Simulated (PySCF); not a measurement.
The same groups moved round the core (butadiene methoxy). Gas-phase values, no solvent. One relaxed conformer stands for each flexible species; it need not be the lowest. Strings in code marks are SMILES.

The HOMO–LUMO gap from two functionals at the same geometries (B3LYP-D3(BJ)/def2-TZVP), both in PySCF: PBE-D3(BJ)/def2-TZVP and B3LYP-D3(BJ)/def2-TZVP. B3LYP has the VWN-RPA correlation part, as in Gaussian. 

```tsv
species	B3LYP-D3(BJ)/def2-TZVP (eV)
`COC(=C)C=C` (C–C–C–O torsion 0°, C–C–O–C torsion 0°)	5.43
`C(=C\OC)/C=C` (C–C–C–C torsion -180°, C–C–O–C torsion 0°)	5.35
`C=C/C=C\OC` (C–C–C–C torsion -180°, C–C–O–C torsion 180°)	5.08
```

Question: What does PBE-D3(BJ)/def2-TZVP give for each?

Answer: 
- `COC(=C)C=C` (C–C–C–O torsion 0°, C–C–O–C torsion 0°): 3.86
- `C(=C\OC)/C=C` (C–C–C–C torsion -180°, C–C–O–C torsion 0°): 3.82
- `C=C/C=C\OC` (C–C–C–C torsion -180°, C–C–O–C torsion 180°): 3.56
Over these rows, drawn at random from the members with no instability flagged (it was tested for open shells, ions and some series alone), PBE minus B3LYP-D3(BJ): mean -1.53 eV, from -1.57 eV to -1.51 eV.
